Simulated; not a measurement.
C₆H₁₈LaN₃⁺, that is La(NMe2)3 with one electron fewer. The state is a doublet with charge 1. Geometry PBE-D4/def2-SVP, that of the neutral singlet; atoms count from 1.

```xyz
28

La    0.589    0.164   -0.467
N     0.047   -2.039   -0.983
C     0.828   -3.074   -0.345
C    -0.997   -2.589   -1.816
H     0.223   -3.739    0.327
H     1.634   -2.637    0.292
H     1.339   -3.756   -1.076
H    -1.596   -1.782   -2.292
H    -0.600   -3.234   -2.644
H    -1.718   -3.231   -1.245
N    -1.040    1.716   -1.054
C    -1.880    1.388   -2.184
C    -1.418    2.971   -0.447
H    -2.964    1.279   -1.917
H    -1.575    0.417   -2.645
H    -1.837    2.153   -3.005
H    -0.769    3.206    0.426
H    -1.341    3.839   -1.154
H    -2.475    2.973   -0.071
N     1.453    0.454    1.673
C     1.938   -0.509    2.634
C     1.477    1.800    2.199
H     3.000   -0.321    2.945
H     1.899   -1.541    2.221
H     1.338   -0.519    3.581
H     1.097    2.533    1.447
H     0.841    1.932    3.113
H     2.506    2.146    2.485
```

In the def2 sets La takes a core potential; there is no spin–orbit coupling. Single mean-field runs in def2-TZVP are fitted with def2-universal-jkfit.

Estimate the Mulliken populations from the PBE0/def2-TZVP orbitals of the program.


```json
{"atom": "La1", "charge (e)": "1.26", "spin (α − β)": "-0.17", "d electrons": "1.39"}
{"atom": "N2", "charge (e)": "-0.35", "spin (α − β)": "0.34", "d electrons": "–"}
{"atom": "C3", "charge (e)": "-0.30", "spin (α − β)": "-0.02", "d electrons": "–"}
{"atom": "C4", "charge (e)": "-0.31", "spin (α − β)": "-0.02", "d electrons": "–"}
{"atom": "H5", "charge (e)": "0.16", "spin (α − β)": "0.02", "d electrons": "–"}
{"atom": "H6", "charge (e)": "0.10", "spin (α − β)": "0.00", "d electrons": "–"}
{"atom": "H7", "charge (e)": "0.17", "spin (α − β)": "0.02", "d electrons": "–"}
{"atom": "H8", "charge (e)": "0.13", "spin (α − β)": "0.00", "d electrons": "–"}
{"atom": "H9", "charge (e)": "0.16", "spin (α − β)": "0.03", "d electrons": "–"}
{"atom": "H10", "charge (e)": "0.16", "spin (α − β)": "0.02", "d electrons": "–"}
{"atom": "N11", "charge (e)": "-0.35", "spin (α − β)": "0.34", "d electrons": "–"}
{"atom": "C12", "charge (e)": "-0.30", "spin (α − β)": "-0.02", "d electrons": "–"}
{"atom": "C13", "charge (e)": "-0.31", "spin (α − β)": "-0.02", "d electrons": "–"}
{"atom": "H14", "charge (e)": "0.16", "spin (α − β)": "0.02", "d electrons": "–"}
{"atom": "H15", "charge (e)": "0.09", "spin (α − β)": "0.00", "d electrons": "–"}
{"atom": "H16", "charge (e)": "0.17", "spin (α − β)": "0.02", "d electrons": "–"}
{"atom": "H17", "charge (e)": "0.13", "spin (α − β)": "0.00", "d electrons": "–"}
{"atom": "H18", "charge (e)": "0.16", "spin (α − β)": "0.03", "d electrons": "–"}
{"atom": "H19", "charge (e)": "0.16", "spin (α − β)": "0.02", "d electrons": "–"}
{"atom": "N20", "charge (e)": "-0.35", "spin (α − β)": "0.34", "d electrons": "–"}
{"atom": "C21", "charge (e)": "-0.31", "spin (α − β)": "-0.02", "d electrons": "–"}
{"atom": "C22", "charge (e)": "-0.30", "spin (α − β)": "-0.02", "d electrons": "–"}
{"atom": "H23", "charge (e)": "0.16", "spin (α − β)": "0.03", "d electrons": "–"}
{"atom": "H24", "charge (e)": "0.12", "spin (α − β)": "0.00", "d electrons": "–"}
{"atom": "H25", "charge (e)": "0.16", "spin (α − β)": "0.02", "d electrons": "–"}
{"atom": "H26", "charge (e)": "0.09", "spin (α − β)": "0.00", "d electrons": "–"}
{"atom": "H27", "charge (e)": "0.16", "spin (α − β)": "0.02", "d electrons": "–"}
{"atom": "H28", "charge (e)": "0.17", "spin (α − β)": "0.02", "d electrons": "–"}
```
Mulliken values and Mayer orders depend strongly on the basis.

Where does the spin sit?

Summed by element: La -0.17, N 1.02, C -0.12, H 0.27, of 1 unpaired in all. Largest on single atoms: N2 0.34, N11 0.34, N20 0.34.

And the Mayer bond orders between bonded heavy atoms (over 0.3)?

La1–N2 0.85 (2.33 Å); La1–N11 0.85 (2.33 Å); La1–N20 0.85 (2.33 Å); N2–C3 0.97 (1.45 Å); N2–C4 0.97 (1.44 Å); N11–C12 0.97 (1.45 Å); N11–C13 0.97 (1.44 Å); N20–C21 0.97 (1.44 Å); N20–C22 0.97 (1.45 Å).
